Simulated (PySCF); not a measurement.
# Structure elucidation problem

Molecular formula: C$_{4}$HF$_{5}$. Simulated spectra:

¹H NMR (400 MHz, computed): δ 7.57 (m, 1H).

¹³C{¹H} NMR (computed): δ 167.8 (C), 152.1 (C), 151.3 (CH), 129.4 (C).

[PySCF 2.14: σ from GIAO-PBE0/pcSseg-1; coordinates at the GFN2-xTB level; single conformer; no solvent model; non-relativistic Hamiltonian]

Shifts are taken against calculated references (same method and geometry level): ¹H, ¹³C vs TMS.

**Question.** Which of these isomers gave the spectra?
A. FC1=C(C(F)(F)F)[C@H]1F
B. F/C=C(/F)C(F)=C(F)F
C. FC1=C(F)C(F)(F)[C@@H]1F

**Answer.** B. 

- The formula gives 2 degrees of unsaturation (no ring in the answer).
- 4 carbon signals for 4 carbons: no two carbons are equivalent.
- Carbon types of the structure: 3 × C, 1 × CH, which accounts for all hydrogens.
- δC 167.8, 152.1, 129.4: fully substituted alkene carbon.
- δC 151.3: alkene CH; as expected for a trigonal carbon in a double bond.
- δH 7.57: hydrogen on an alkene CH; attached to an sp2 carbon and in the plane of the double bond.

The others: FC1=C(F)C(F)(F)[C@@H]1F has carbons computed at 150.0, 143.2, 121.9, 95.7; FC1=C(C(F)(F)F)[C@H]1F has carbons computed at 160.2, 126.9, 97.9, 75.3.

Splittings by ¹⁹F in the carbon and heteronuclear signals aren't shown, as no couplings were computed. Shifts are as computed. Against solution values, carbons near 30 ppm lie about +3 ppm off and those near 130 ppm about +5 ppm. Of 1309 compounds with measured shifts, 239 miss one by over three times the rms of a fit or turn the order of signals round; such compounds aren't used in these exercises.

Run times: 3 timed runs behind this (PBE0/pcSseg-1 NMR shielding; inputs of 10 atoms) took 14 to 19 s of wall time each, on one thread of Arm Neoverse V2. The hosts were shared, so the times are rough.
